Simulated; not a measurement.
Species: Po V. Configuration: [Hg].

Calculated with a radial shooting solver on a logarithmic mesh with Libxc functionals: scalar-relativistic Kohn-Sham, LDA (Slater exchange, VWN5 correlation), spin-polarised, spherical densities, finite nucleus; Fermi nuclear charge, rms radius 5.5628 fm.

Energy parts (eV):
| part | energy |
|---|---|
| total | -603292.08 |
| kinetic | 686018.42 |
| electron-nucleus | -1506307.57 |
| Hartree | 227605.88 |
| exchange-correlation | -10608.80 |

Orbitals (lengths in bohr, moments of r in powers of bohr):
orbital,occ.,eigenvalue (eV),<r>,<r^2>
1s,2,-93180.14,0.01555,0.0003360
2s,2,-16854.35,0.06543,0.005081
2p,6,-14395.50,0.05969,0.004361
3s,2,-4121.568,0.1689,0.03263
3p,6,-3421.204,0.1712,0.03398
3d,10,-2725.666,0.1552,0.02816
4s,2,-989.2554,0.3704,0.1548
4p,6,-759.6396,0.3957,0.1778
4d,10,-499.9405,0.4145,0.1981
4f,14,-214.6415,0.4289,0.2189
5s,2,-212.8600,0.8082,0.7313
5p,6,-147.0856,0.9187,0.9501
5d,10,-73.7129,1.157,1.533
6s,2,-54.3517,1.879,3.929

The highest occupied level is 6s at -54.352 eV. Summed over all electrons, <r^2> = 37.36 bohr^2, which gives a Langevin (diamagnetic) susceptibility term of -29.6 x 10^-6 cm^3/mol. The electron density at the nucleus is 3.473e+06 e/bohr^3 (large components only).

The run behind this needed 2 s of wall time on one thread (processor not recorded).
